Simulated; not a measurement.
Input:

Input:
```yaml
crystal:
  periodic: [false, false, false]
  atoms:
    - {symbol: C, position_ang: [-1.55014401, 0.01612694, -0.03329130]}
    - {symbol: Se, position_ang: [0.44456922, -0.00462508, 0.00954768]}
    - {symbol: H, position_ang: [-1.92706299, -0.59608292, -0.85700175]}
    - {symbol: H, position_ang: [-1.92491067, 1.03442984, -0.16736923]}
    - {symbol: H, position_ang: [-1.96251570, -0.37785583, 0.89949748]}
basis:
  gaussian:
    orbitals: aug-cc-pVDZ
total_charge: -1
magnetization: {spin_polarized: false}
correlation: {method: ccsd_t, electrons: outside_noble_gas}
output: {forces: true}
```

**Question.** Which total energy does the run end on?

**Answer.** -2439.77612 Eh (CCSD(T)/aug-cc-pVDZ). The basis has 86 functions.
